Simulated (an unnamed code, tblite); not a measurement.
Ion pair family: gap (eV) at several levels, gas phase, relaxed structures; the unnamed code, xTB through tblite. Core potentials for I in the def2 sets, no spin–orbit coupling. The structures are stationary points that may keep the symmetry of their start. Remarks come from the PBE and PBE0 runs and from stability tests at other levels; not every state was tested.

```
                                                      species    state            geometry  GFN2-xTB  PBE-D4/def2-TZVP  r2SCAN-D4/def2-TZVP  PBE0-D4/def2-SVP  PBE0-D4/def2-TZVP                        remarks
phenacyltetrahydrothiophenium tetrafluoroborate (C12H15BF4OS)  singlet     PBE-D4/def2-SVP      2.23              3.02                 3.61              5.58               5.52                              –
    1-ethyl-3-methylimidazolium bistriflimide (C8H11F6N3O4S2)  singlet  r2SCAN-D4/def2-SVP      3.49              4.21                 4.72              6.65               6.69                              –
        (4-methoxyphenyl)phenyliodonium mesylate (C14H15IO4S)  singlet     PBE-D4/def2-SVP      1.05              1.24                 1.68              3.33               3.58  restricted SCF unstable in HF
                           N-butylpyridinium iodide (C9H14IN)  singlet    PBE0-D4/def2-SVP      1.23              1.92                 2.17              3.41               3.45                              –
                     dimethylphenylsulfonium iodide (C8H11IS)  singlet    PBE0-D4/def2-SVP      0.60              1.45                 1.77              3.03               3.23                              –
              1-ethyl-3-methylimidazolium bromide (C6H11BrN2)  singlet  r2SCAN-D4/def2-SVP      1.91              3.15                 3.53              4.96               5.04                              –
        1-butyl-3-methylimidazolium nonaflate (C12H15F9N2O3S)  singlet     PBE-D4/def2-SVP      3.48              3.32                 3.84              5.72               5.92                              –
                     tetramethylammonium mesylate (C5H15NO3S)  singlet     PBE-D4/def2-SVP      6.61              3.81                 4.69              6.33               6.25                              –
```

Task: Estimate the column for GFN1-xTB.

Result: phenacyltetrahydrothiophenium tetrafluoroborate (C12H15BF4OS) 1.79; 1-ethyl-3-methylimidazolium bistriflimide (C8H11F6N3O4S2) 3.45; (4-methoxyphenyl)phenyliodonium mesylate (C14H15IO4S) 2.11; N-butylpyridinium iodide (C9H14IN) 1.19; dimethylphenylsulfonium iodide (C8H11IS) 0.21; 1-ethyl-3-methylimidazolium bromide (C6H11BrN2) 1.61; 1-butyl-3-methylimidazolium nonaflate (C12H15F9N2O3S) 3.79; tetramethylammonium mesylate (C5H15NO3S) 6.10.

Over the 8 species that have every level, the mean is 2.53 at GFN1-xTB, 2.58 at GFN2-xTB, 2.76 at PBE-D4/def2-TZVP, 3.25 at r2SCAN-D4/def2-TZVP, 4.88 at PBE0-D4/def2-SVP, 4.96 at PBE0-D4/def2-TZVP. Orbital gaps grow with the share of exact exchange and aren't one observable across functionals.

Cost: timed runs behind this (inputs of 20 to 42 atoms), on various AMD EPYC and Arm Neoverse processors. For example: r2SCAN-D4/def2-TZVP single point in the unnamed code (8 runs, 20 to 42 atoms), 3.6 to 23 s each on 2 to 4 threads, plus one NVIDIA H100 GPU for 4 of the runs; r2SCAN-D4/def2-SVP relaxation in the unnamed code (2 runs, 20 to 34 atoms), 31 to 92 s each on 2 to 4 threads, plus one NVIDIA H100 GPU for one of the runs; PBE0-D4/def2-SVP relaxation in the unnamed code (2 runs, 21 to 25 atoms), 67 s to 2 min each on 4 threads. This isn't a like-for-like benchmark. The hosts and some GPUs were shared, so the times are rough. The unnamed code was a development build.
